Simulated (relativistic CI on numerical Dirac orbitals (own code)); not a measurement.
## Forbidden transitions in Md¹³⁺

Calculated at this level of theory: Dirac-Coulomb-Breit CI, KLI orbitals optimised for each configuration, QED by a radiative potential, unscaled Slater integrals (own radial code, finite nucleus).

Configurations in the expansion (outside the closed core [Xe] 4f14 5d10): 5f⁶6s²6p², 5f⁸6s², 5f⁸6s6p, 5f⁷6s²7s, 5f⁶6s²7s². The list is cut by size and lacks configurations that can hold low levels.

| λ vac (nm) | Lower | Upper | Type | A (s⁻¹) | log gf |
| --- | --- | --- | --- | --- | --- |
| 182.30 | 5f⁶6s²6p² ⁷F2 [3] | 5f⁶6s²6p² ⁵G3 [31] | M1 | 2.25e+02 | -6.11 |
| 207.55 | 5f⁶6s²6p² ⁷F3 [4] | 5f⁶6s²6p² ⁵G4 [32] | M1 | 1.97e+02 | -5.94 |
| 231.76 | 5f⁶6s²6p² ⁷F4 [5] | 5f⁶6s²6p² ⁵K5 [33] | M1 | 9.41e+01 | -6.08 |
| 233.05 | 5f⁶6s²6p² ⁷F4 [5] | 5f⁶6s²6p² ⁵G4 [32] | M1 | 1.28e+02 | -6.03 |
| 238.55 | 5f⁶6s²6p² ⁷F0 [7] | 5f⁶6s²6p² ⁵F1 [34] | M1 | 5.89e+02 | -5.82 |
| 245.07 | 5f⁶6s²6p² ⁷F1 [2] | 5f⁶6s²6p² ⁵G2 [11] | M1 | 4.54e+02 | -5.69 |
| 247.21 | 5f⁶6s²6p² ⁷F4 [5] | 5f⁶6s²6p² ⁵I5 [29] | M1 | 6.72e+01 | -6.17 |
| 248.64 | 5f⁶6s²6p² ⁷F3 [4] | 5f⁶6s²6p² ⁵G2 [23] | M1 | 3.19e+02 | -5.83 |
| 252.03 | 5f⁶6s²6p² ⁷F5 [8] | 5f⁶6s²6p² ⁵K5 [33] | M1 | 8.34e+01 | -6.06 |
| 258.82 | 5f⁶6s²6p² ⁷F4 [5] | 5f⁶6s²6p² ⁵D3 [25] | M1 | 6.51e+02 | -5.34 |
| 260.21 | 5f⁶6s²6p² ⁵G6 [6] | 5f⁶6s²6p² ⁵H7 [28] | M1 | 5.32e+01 | -6.09 |
| 269.06 | 5f⁶6s²6p² ⁷F5 [8] | 5f⁶6s²6p² ⁵K6 [30] | M1 | 1.69e+02 | -5.62 |
| 299.93 | 5f⁶6s²6p² ⁷F2 [3] | 5f⁶6s²6p² ⁵H3 [12] | M1 | 2.63e+02 | -5.61 |
| 318.07 | 5f⁶6s²6p² ⁵G6 [6] | 5f⁶6s²6p² ⁵H5 [20] | M1 | 2.30e+02 | -5.42 |
| 321.66 | 5f⁶6s²6p² ⁷F3 [4] | 5f⁶6s²6p² ⁵D2 [16] | M1 | 3.90e+02 | -5.52 |
| 325.68 | 5f⁶6s²6p² ⁷F2 [3] | 5f⁶6s²6p² ⁵G2 [11] | M1 | 1.24e+02 | -6.01 |
| 336.97 | 5f⁶6s²6p² ⁷F3 [4] | 5f⁶6s²6p² ⁵I4 [14] | M1 | 1.39e+02 | -5.67 |
| 362.80 | 5f⁶6s²6p² ⁷F2 [3] | 5f⁶6s²6p² ⁷F1 [10] | M1 | 6.65e+02 | -5.40 |
| 381.12 | 5f⁶6s²6p² ⁷F3 [4] | 5f⁶6s²6p² ⁵H3 [12] | M1 | 1.56e+02 | -5.62 |
| 389.76 | 5f⁶6s²6p² ⁵G2 [11] | 5f⁶6s²6p² ⁵F1 [34] | M1 | 3.91e+02 | -5.57 |
| 407.48 | 5f⁶6s²6p² ⁷F1 [2] | 5f⁶6s²6p² ⁷F0 [7] | M1 | 1.03e+03 | -5.59 |
| 409.77 | 5f⁶6s²6p² ⁷F4 [5] | 5f⁶6s²6p² ⁵I4 [14] | M1 | 1.99e+02 | -5.35 |
| 411.61 | 5f⁶6s²6p² ⁷F4 [5] | 5f⁶6s²6p² ⁵K5 [13] | M1 | 6.97e+01 | -5.71 |
| 414.06 | 5f⁶6s²6p² ⁵G2 [11] | 5f⁶6s²6p² ⁵G3 [31] | M1 | 3.70e+02 | -5.18 |
| 427.39 | 5f⁶6s²6p² ⁵G6 [6] | 5f⁶6s²6p² ⁵L7 [15] | M1 | 1.50e+02 | -5.21 |
| 464.79 | 5f⁶6s²6p² ⁵H3 [12] | 5f⁶6s²6p² ⁵G3 [31] | M1 | 1.65e+02 | -5.43 |
| 480.19 | 5f⁶6s²6p² ⁷F5 [8] | 5f⁶6s²6p² ⁵K5 [13] | M1 | 2.04e+02 | -5.11 |
| 530.42 | 5f⁶6s²6p² ⁵K5 [13] | 5f⁶6s²6p² ⁵K5 [33] | M1 | 2.62e+02 | -4.92 |
| 573.79 | 5f⁶6s²6p² ⁵L6 [9] | 5f⁶6s²6p² ⁵L6 [17] | M1 | 2.87e+02 | -4.73 |
| 824.18 | 5f⁶6s²6p² ⁵G6 [6] | 5f⁶6s²6p² ⁵L6 [9] | M1 | 1.14e+02 | -4.82 |

Terms are leading LS components. Brackets give the number of a level in order of energy, since labels repeat. The list gives strong lines, with weight on those to low levels, among the lowest 400 of 8843 levels, so that lines to higher ones, which can be the strongest, are missing. Levels whose partners in the same complex of configurations lie outside the list can be far off, and so can their lines. Rates are taken at the computed energies, electric ones in the length gauge.

At this charge energies of transitions that change n are usually good to better than 1 %, and those within a shell (Δn = 0) to a few per cent. Terms inside the open d or f shell come out 10 to 20 % too wide with unscaled integrals. Levels and lines within the n = 5 or 6 shells can be off by up to 10 % or somewhat more, and those that change n by about 2 %, since core polarisation is missing.

LS names give the leading component of a level, which can be under half, so a name can repeat, a term be missing and a line seem to break the LS rules.

Timing: the calculation behind this needed 42 s on one thread (processor not recorded).
